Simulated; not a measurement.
Reactions of C$_{3}$H$_{10}$B$_{2}$ (`BCCBC`).

Computed with an electronic-structure code on PBE0-D4/def2-TZVP structures; ΔE is electronic, products minus reactants. CBS: MP2 limit from def2 TZ/QZ plus the TZ coupled-cluster correction, frozen cores. This one scheme is used for every species. Functionals use def2-TZVPP. Triplets are unrestricted, without spin–orbit coupling. One conformer a species, not always the lowest.

```tsv
reaction	CCSD(T)/CBS(def2) (eV)
`BCCBC` + `C[SiH2]N[SiH2]Cl` → `CBN[SiH2]C` + `BCC[SiH2]Cl`	-0.64
`BCCBC` + `C=N` → `BCN=C` + `CBC`	0.03
`BCCBC` + propane → `CC(C)C` + `BCCB`	?
`BCCBC` → `BCB(C)C`	-0.83
`BCCBC` + H₂ → `CBC` + `BC`	-0.79
`BCCBC` → `BCCB` + `[CH2]` (triplet)	4.88
`BCCBC` + `OBS[SiH3]` → `CBS[SiH3]` + `BCCBO`	-0.23
`BCCBC` + HCl → `BCCCl` + `BC`	0.60
`BCCBC` + H₂O → `BCCBO` + CH₄	?
`BCCBC` + `N#CO` → `BCOC#N` + `CBC`	?
```

Q: Fill in the missing values. (An estimate is asked.)

A: The calculation gave: `BCCBC` + propane → `CC(C)C` + `BCCB`: +0.29 eV; `BCCBC` + H₂O → `BCCBO` + CH₄: -1.43 eV; `BCCBC` + `N#CO` → `BCOC#N` + `CBC`: +0.26 eV.

Largest T1 diagnostic: 0.014, for `N#CO`.

Wall times of runs on species here (2 to 15 atoms): PBE0-D4/def2-TZVPP single point (23 runs), 0.05 to 5 s each; PBE0-D4/def2-TZVP vibrational analysis (21 runs), 0.15 s to 8.7 min each. They ran on 2 to 4 threads of various AMD EPYC, Arm Neoverse and Intel Xeon processors (where recorded). Some hosts were shared, and the program was a development build.
